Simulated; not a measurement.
Ba3.75+, 52.25 electrons, occupied as [Kr] 4d10 5s2 5p(up 2.75, down 1.5) (fractional occupations, a model configuration). Method: scalar-relativistic Kohn-Sham, r2SCAN, spin-polarised, spherical densities, finite nucleus; meta-GGA in the generalised Kohn-Sham scheme; Fermi nuclear charge, rms radius 4.8378 fm; computed with a radial shooting solver on a logarithmic mesh with Libxc functionals.

Normalised radial functions P(r) = r R(r), r in bohr:

r           4d up  5s down  5p down
0.003122   0.0001   0.0786   0.0045
0.00413    0.0002   0.0952   0.0073
0.005465   0.0005   0.1126   0.0119
0.007173   0.0010   0.1286   0.0188
0.009491   0.0022   0.1407   0.0298
0.01256    0.0047   0.1435   0.0463
0.01662    0.0100   0.1299   0.0700
0.02181    0.0202   0.0937   0.1010
0.02886    0.0406   0.0276   0.1398
0.03818    0.0786  -0.0649   0.1792
0.05052    0.1450  -0.1642   0.2047
0.06631    0.2471  -0.2276   0.1938
0.08774    0.3936  -0.2046   0.1202
0.1161     0.5597  -0.0573  -0.0243
0.1536     0.6799   0.1726  -0.1991
0.2016     0.6492   0.3331  -0.3001
0.2668     0.3624   0.2546  -0.2174
0.353     -0.1832  -0.0964   0.0704
0.4633    -0.7912  -0.4502   0.3780
0.613     -1.1983  -0.4454   0.4370
0.8111    -1.1786   0.0430   0.0947
1.073     -0.8255   0.6580  -0.4501
1.409     -0.4266   0.9436  -0.8278
1.864     -0.1526   0.7824  -0.8331
2.466     -0.0347   0.4076  -0.5364
3.263     -0.0045   0.1270  -0.2169
4.283     -0.0003   0.0221  -0.0534
5.667     0.0000   0.0017  -0.0064

4d up: eigenvalue -127.32 eV, 1 radial node at r = 0.325 bohr, <r> = 0.799 bohr, 90 % of the charge inside 1.20 bohr. 5s down: eigenvalue -67.038 eV, 4 radial nodes at r = 0.0316, 0.125, 0.331, 0.796 bohr, <r> = 1.59 bohr, 90 % of the charge inside 2.27 bohr. 5p down: eigenvalue -50.490 eV, 3 radial nodes at r = 0.112, 0.333, 0.854 bohr, <r> = 1.79 bohr, 90 % of the charge inside 2.57 bohr.

Cost: the run behind this took 0.17 s of wall time on one thread (processor not recorded).
